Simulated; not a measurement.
Results of a calculation; reference values are marked as such.
Species: U. Configuration: [Rn] 5f3 6d1 7s2.

Code: a radial shooting solver on a logarithmic mesh with Libxc functionals. Model: Dirac Kohn-Sham, RPBE, spin-unpolarised, spherical densities, point nucleus; open shells are shared between the two j in proportion to 2j + 1.

Energy parts (hartree):
part                       energy
total                 -28083.5975
kinetic                34469.5919
electron-nucleus      -72546.9601
Hartree                10473.1680
exchange-correlation    -479.3973

Orbitals (lengths in bohr, moments of r in powers of bohr; r(max) is where P^2 peaks):
orbital	occ.	eigenvalue (hartree)	r(max)	small-component weight
1s1/2	2	-4256.996	0.008109	1.28e-01
2s1/2	2	-794.9937	0.04851	3.01e-02
2p1/2	2	-766.3058	0.03464	3.02e-02
2p3/2	4	-625.5705	0.04358	2.55e-02
3s1/2	2	-200.6639	0.1369	1.03e-02
3p1/2	2	-187.6857	0.1268	1.03e-02
3p3/2	4	-155.2562	0.1446	8.89e-03
3d3/2	4	-134.8240	0.1112	8.79e-03
3d5/2	6	-128.2491	0.1159	8.44e-03
4s1/2	2	-51.12745	0.3049	3.74e-03
4p1/2	2	-45.29089	0.3009	3.64e-03
4p3/2	4	-36.83763	0.3354	3.11e-03
4d3/2	4	-27.57719	0.3232	2.90e-03
4d5/2	6	-26.02352	0.3331	2.77e-03
4f5/2	6	-13.85739	0.2835	2.43e-03
4f7/2	8	-13.45270	0.2878	2.38e-03
5s1/2	2	-11.34741	0.6342	1.20e-03
5p1/2	2	-9.08790	0.6530	1.10e-03
5p3/2	4	-7.09235	0.7247	9.23e-04
5d3/2	4	-3.79541	0.7840	7.31e-04
5d5/2	6	-3.49958	0.8075	6.92e-04
5f5/2	1.28571	-0.13536	1.052	2.94e-04
5f7/2	1.71429	-0.10488	1.074	2.79e-04
6s1/2	2	-1.74857	1.352	2.91e-04
6p1/2	2	-1.09812	1.477	2.31e-04
6p3/2	4	-0.77277	1.671	1.76e-04
6d3/2	0.4	-0.09517	2.333	6.36e-05
6d5/2	0.6	-0.07711	2.465	5.50e-05
7s1/2	2	-0.15365	3.501	3.57e-05
7p1/2	0	-0.05774	4.446	1.81e-05
7p3/2	0	-0.03810	5.222	1.26e-05

The highest occupied level is 6d5/2 at -2.098 eV. For comparison, the ionisation energy in NIST's Atomic Spectra Database is 6.194 eV (measured). In exact Kohn-Sham theory the highest level is minus the ionisation energy, but local and semilocal functionals leave it too shallow, through self-interaction and a potential that decays too fast; potentials with the right tail come closer. Summed over all electrons, <r^2> = 105.6 bohr^2, which gives a Langevin (diamagnetic) susceptibility term of -83.7 x 10^-6 cm^3/mol. The density falls to 0.001 e/bohr^3 at r = 5.37 bohr.

Run on one thread of a shared host, so times are rough (Arm Neoverse N1): 0.36 s of CPU time, 0.36 s wall, 15 iterations on 2728 mesh points.

Beside tabulated values, note that spin-unpolarised runs miss the spin-polarisation part of the exchange energy of open shells.
